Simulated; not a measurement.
C₆H₆N₄Ni⁺, that is trans-Ni(CN)2(CNMe)2 with one electron fewer. Charge 1, multiplicity 2. Geometry PBE-D4/def2-SVP; atoms count from 1.

| atom | x (Å) | y (Å) | z (Å) |
| --- | --- | --- | --- |
| Ni1 | -0.0016 | -0.0032 | -0.0002 |
| C2 | -0.1364 | 1.5717 | 0.9681 |
| N3 | -0.2253 | 2.5810 | 1.5894 |
| C4 | 1.1362 | -0.6993 | 1.2911 |
| N5 | 1.8517 | -1.1363 | 2.1025 |
| C6 | 2.7166 | -1.6645 | 3.0885 |
| H7 | 3.7674 | -1.5013 | 2.7751 |
| H8 | 2.5294 | -2.7513 | 3.1978 |
| H9 | 2.5336 | -1.1506 | 4.0529 |
| C10 | 0.1355 | -1.5769 | -0.9702 |
| N11 | 0.2196 | -2.5880 | -1.5893 |
| C12 | -1.1383 | 0.6945 | -1.2917 |
| N13 | -1.8516 | 1.1338 | -2.1037 |
| C14 | -2.7145 | 1.6696 | -3.0874 |
| H15 | -3.7580 | 1.3779 | -2.8530 |
| H16 | -2.4336 | 1.2681 | -4.0813 |
| H17 | -2.6306 | 2.7745 | -3.0886 |

The name describes the singlet; other states may take another shape.

Problem. Estimate the Mulliken populations from the PBE0/def2-TZVP orbitals of the program.

Solution. 
```csv
atom,charge (e),spin (α − β),d electrons
Ni1,0.60,1.13,8.12
C2,-0.34,-0.03,–
N3,-0.01,-0.01,–
C4,0.05,-0.02,–
N5,0.14,0.00,–
C6,-0.27,0.00,–
H7,0.21,0.00,–
H8,0.21,0.00,–
H9,0.21,0.00,–
C10,-0.34,-0.03,–
N11,-0.01,-0.01,–
C12,0.05,-0.02,–
N13,0.14,0.00,–
C14,-0.27,0.00,–
H15,0.21,0.00,–
H16,0.21,0.00,–
H17,0.21,0.00,–
```
Mulliken values depend strongly on the basis.

Problem. Where does the spin sit?

Solution. Summed by element: Ni 1.13, C -0.10, N -0.03, H 0.00, of 1 unpaired in all. Largest on single atoms: Ni1 1.13, C10 -0.03, C2 -0.03.

Problem. And the Mayer bond orders between heavy atoms (over 0.3)?

Solution. Ni1–C2 0.81 (1.85 Å); Ni1–C4 0.69 (1.86 Å); Ni1–C10 0.81 (1.85 Å); Ni1–C12 0.69 (1.86 Å); C2–N3 2.95 (1.19 Å); C4–N5 2.60 (1.17 Å); N5–C6 0.89 (1.41 Å); C10–N11 2.95 (1.19 Å); C12–N13 2.60 (1.17 Å); N13–C14 0.89 (1.41 Å).
